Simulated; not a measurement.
The numbers below are computed, except where a source is named.
F V, configuration [He] 2s2 2p0.5 3p0.5 (fractional occupations, a model configuration). Code: a radial shooting solver on a logarithmic mesh with Libxc functionals. Model: scalar-relativistic Kohn-Sham, PBE, spin-unpolarised, spherical densities, finite nucleus; Fermi nuclear charge, rms radius 2.8976 fm.

Unscreened Slater integrals over Kohn-Sham orbitals (cm^-1).

integral,value
"F0(3p,3p)",89508
"F2(3p,3p)",45476
"F0(3p,2p)",118970
"F2(3p,2p)",28288
"G0(3p,2p)",11397
"G2(3p,2p)",12220
"F0(3p,2s)",116680
"G1(3p,2s)",9042.5
"F0(3p,1s)",136050
"G1(3p,1s)",10603
"F0(2p,2p)",265600
"F2(2p,2p)",125520
"F0(2p,2s)",250550
"G1(2p,2s)",149120
"F0(2p,1s)",365490
"G1(2p,1s)",53890
"F0(2s,2s)",240580
"F0(2s,1s)",337330
"G0(2s,1s)",29658
"F0(1s,1s)",1176800

Derived for the open shells (J is the average intra-shell exchange parameter used in DFT+U). 2p: J = F2/5 = 25100 cm^-1. 3p: J = F2/5 = 9095 cm^-1.

Cost: the run behind this needed 0.06 s (wall time) on one thread (processor not recorded).
